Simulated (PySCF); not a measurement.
Compound: RuCp(CO)2(OH), C₇H₆O₃Ru (singlet state).
Bonds: Ru1–C2, Ru1–C3, Ru1–C4, Ru1–C5, Ru1–C6, Ru1–C12, Ru1–C14, Ru1–O16, C2–C3, C2–C6, C3–C4, C4–C5, C5–C6, C12–O13, C14–O15. Hydrogens: H7 on C2; H8 on C3; H9 on C4; H10 on C5; H11 on C6; H17 on O16.

The calculation used PySCF 2.14.0, density-fitted response routines, TDDFT PBE0/def2-SVPD, vertical, gas phase, core orbitals frozen in the response, def2 core potentials past Kr. Isolated species at its PBE0-D3(BJ)/def2-SVP geometry, gas phase. Spin–orbit coupling is left out.

Each state is given a Gaussian of 0.4 eV full width at half maximum, with ε(max) = 2.175×10⁸ f / Δν̃ (Δν̃ the width in cm⁻¹). The width is an assumption, not a result. The curve ends short of the highest state used, and states not computed would add to its high-energy end.

E (eV), ε (L mol⁻¹ cm⁻¹) and a bar:
```
     2.38          0 
     2.47          0 
     2.56          0 
     2.65          1 
     2.74          2 
     2.83          3 
     2.92          4 
     3.02          8 
     3.11         21 #
     3.20         64 ###
     3.29        166 #########
     3.38        331 #################
     3.47        500 ##########################
     3.56        572 ##############################
     3.66        484 #########################
     3.75        330 #################
     3.84        222 ############
     3.93        209 ###########
     4.02        250 #############
     4.11        272 ##############
     4.20        239 #############
     4.29        177 #########
     4.39        148 ########
     4.48        210 ###########
```

Question: Where are the band maxima, and which computed states make them?

Answer: 348 nm (3.56 eV), ε about 570, made up of S2 (100%); 302 nm (4.10 eV), ε about 270, made up of S3 (78%) and S4 (20%) (ε in L mol⁻¹ cm⁻¹; maxima over ε = 5, shares over 10%). At its high-energy end, 4.48 eV, the curve is still rising (ε about 210, from S7 and S8). The states used: S1 2.98 eV (f 0.0001); S2 3.56 eV (f 0.0085); S3 4.10 eV (f 0.0032); S4 4.14 eV (f 0.0008); S5 4.42 eV (f 0.0001); S6 4.60 eV (f 0.0004); S7 4.61 eV (f 0.0013); S8 4.82 eV (f 0.0091); S9 4.99 eV (f 0.023); S10 5.08 eV (f 0.0018).

Question: What would ε be at 3.56 eV, the highest of these maxima, with half the width (0.2 eV)?

Answer: About 1140 L mol⁻¹ cm⁻¹ against 572, a factor of about 1.99; a lone state at its own centre would give exactly 2.

Question: Coming from long wavelengths, where does ε first pass 100 L mol⁻¹ cm⁻¹?

Answer: At about 383 nm (3.24 eV), 0.26 eV above S1.

Question: Does any computed singlet lie in the visible range?

Answer: S1 lies in the visible range (380 to 750 nm), at 417 nm, dark in the vertical dipole picture (f under 0.0005); light of that wavelength is violet, and its complementary colour is yellow-green; a Tamm–Dancoff triplet lies at 498 nm, without intensity as long as spin–orbit coupling is left out.

Cost: the TDDFT PBE0/def2-SVPD run behind this (17 atoms in its input) took 6 min on one thread of Intel Xeon at 2.5 GHz, with a peak memory of 1.5 GiB. The host was shared with other jobs, which can slow a run.
